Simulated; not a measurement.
A set of 12 reactions (isomerisation), with CCSD(T)/CBS values in kJ/mol:

| reaction | ΔE |
| --- | --- |
| `C[SiH]1[AlH][SiH2]1` → `[SiH3][Al]1[CH2][SiH2]1` | 28.2 |
| `F/C=C/[S][AlH2]` → `[CH3][Al]1[S][CH]1F` | -38.2 |
| `C=CC(C)(F)Cl` → `C=C(C)C(F)Cl` | 8.4 |
| `O=CCC=O` → `C1=COCO1` | 66.3 |
| `O[SiH2]OC=S` → `O=C(S)O[SiH3]` | 78.0 |
| `C[Si@H]1B[C@@H]1Br` → `B[C@H]1[SiH2][C@@H]1Br` | -20.8 |
| `CB(F)[SeH]` → `B[Se]CF` | 271.8 |
| `[CH2]1[SiH2][NH][SnH2]1` → `[SiH3]/N=[CH]\[SnH3]` | 182.0 |
| `C=C1OC1(C)C` → `CC1C=COC1` | -88.2 |
| `NC#CCO` → `C=C(O)C=N` | -128.5 |
| `NB[SiH2]Cl` → `BN[SiH2]Cl` | -67.0 |
| `BCCO` → `BOCC` | -152.4 |

Calculated with an electronic-structure code (gas phase, PBE0-D4/def2-TZVP geometries, no zero-point term in ΔE). CCSD(T)/CBS adds triple-zeta CCSD(T) − MP2 to the extrapolated MP2 energy (def2 sets, frozen cores). Double bonds are as drawn, so ΔE can hold a change between cis and trans. Functionals use def2-TZVPP. B3LYP here is the variant with VWN-RPA as its local correlation; programs differ in this. Elements past krypton have def2 core potentials. For Br, Se, Sn outer-core shells are correlated without core-valence functions, which leaves a few kJ/mol of doubt a bond. Scalar relativity is left out up to krypton. Each species was taken in one conformer, which may not be the lowest.

(1) Give the mean, mean absolute and largest difference (level minus CCSD(T)/CBS, kJ/mol) for: PBE-D4, PBE0-D4, B3LYP-D4, ωB97X-V, ωB97M-V, B2PLYP, PBE, r2SCAN, PBE0, MP2/def2-TZVPP, CCSD/def2-TZVPP, CCSD(T)/def2-TZVPP, MP2/CBS(def2), CCSD/CBS(def2). (Estimate.)

The largest T1 diagnostic in the set is 0.016, for `O=CCC=O` (customary mark 0.02).

CCSD(T)/CBS is a level of theory with its own doubt, and the functionals carry their triple-zeta basis error, so these figures describe this set and don't rank the functionals.

Answers

(1) Computed: 
| level | mean | mean absolute | largest |
| --- | --- | --- | --- |
| PBE-D4 | -0.4 | 11.4 | -23.4 |
| PBE0-D4 | -0.3 | 6.5 | -18.8 |
| B3LYP-D4 | -2.3 | 8.1 | -34.1 |
| ωB97X-V | -2.6 | 4.9 | -21.5 |
| ωB97M-V | -1.3 | 3.5 | -11.8 |
| B2PLYP | -1.0 | 5.9 | -21.9 |
| PBE | -0.1 | 11.9 | -24.8 |
| r2SCAN | -0.4 | 7.1 | -16.6 |
| PBE0 | 0.0 | 7.0 | -17.7 |
| MP2/def2-TZVPP | 0.7 | 4.0 | 7.8 |
| CCSD/def2-TZVPP | -1.4 | 3.9 | -14.5 |
| CCSD(T)/def2-TZVPP | -1.7 | 3.4 | -15.0 |
| MP2/CBS(def2) | 2.4 | 5.7 | 21.2 |
| CCSD/CBS(def2) | 0.3 | 1.8 | 6.1 |

Wall-clock times of runs on species here (8 to 14 atoms): PBE0-D4/def2-TZVPP single point (24 runs), 1.6 to 6 s each; B3LYP-D4/def2-TZVPP single point (24 runs), 2.6 to 9 s each; wB97X-V/def2-TZVPP single point (24 runs), 3.9 to 16 s each; wB97M-V/def2-TZVPP single point (24 runs), 6 to 24 s each; PBE0-D4/def2-TZVP relaxation (24 runs), 15 s to 2.1 min each; CCSD(T)/def2-TZVPP single point (24 runs), 32 s to 21 min each. They ran on 2 to 4 threads of various AMD EPYC, Arm Neoverse and Intel Xeon processors (where recorded). Some hosts were shared, so the times are rough. The program was a development build.
